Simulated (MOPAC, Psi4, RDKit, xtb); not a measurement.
Two geometries of SMILES O=C(O)CC[SeH] (C3H6O2Se), singlet, relaxed at B3LYP-D3(BJ)/def2-SVP with one dihedral held; other torsions can differ between them too.

Structure A

```
12

O      0.7029     0.5745     1.5603
C      1.0497    -0.0628     0.5950
O      2.2273    -0.7142     0.5495
C      0.2425    -0.2802    -0.6662
C     -0.7066     0.8656    -1.0019
Se    -2.3396     0.9617     0.1081
H      2.6612    -0.5685     1.4084
H      0.9506    -0.4495    -1.4936
H     -0.3164    -1.2233    -0.5362
H     -0.1927     1.8356    -0.9511
H     -1.0890     0.7427    -2.0247
H     -1.5925     1.1692     1.3607
```

Structure B

```
12

O      1.7107    -0.8639    -3.8545
C      0.6487    -0.9252    -3.2906
O     -0.3433    -0.0364    -3.5113
C      0.2614    -1.9843    -2.2795
C     -0.7302    -1.5514    -1.2039
Se    -2.5771    -1.2697    -1.8867
H     -0.0238     0.5930    -4.1807
H      1.2038    -2.3250    -1.8227
H     -0.1434    -2.8405    -2.8467
H     -0.4065    -0.6201    -0.7191
H     -0.8009    -2.3274    -0.4321
H     -3.2004    -2.1780    -0.9020
```

Q: Which is lower in energy at the level DF-MP2 (frozen core)/cc-pVTZ // B3LYP-D3(BJ)/def2-SVP in Psi4, and by how much?

A: A is lower, by 9.18 kJ/mol (dihedral O1–C2–C4–C5: 30° in A, 150° in B).

E(B) − E(A) in kJ/mol at the other levels, on the same two geometries: PBE/def2-TZVP // B3LYP-D3(BJ)/def2-SVP (Psi4) 8.70; PBE-D3(BJ)/def2-TZVP // B3LYP-D3(BJ)/def2-SVP (Psi4) 8.90; HF/cc-pVTZ // B3LYP-D3(BJ)/def2-SVP (Psi4) 8.24; UFF // B3LYP-D3(BJ)/def2-SVP (RDKit) 0.84; PM3, restricted, heats of formation // B3LYP-D3(BJ)/def2-SVP (MOPAC) 2.18; AM1, restricted, heats of formation // B3LYP-D3(BJ)/def2-SVP (MOPAC) 14.13; GFN1-xTB // B3LYP-D3(BJ)/def2-SVP (xtb) 9.99.
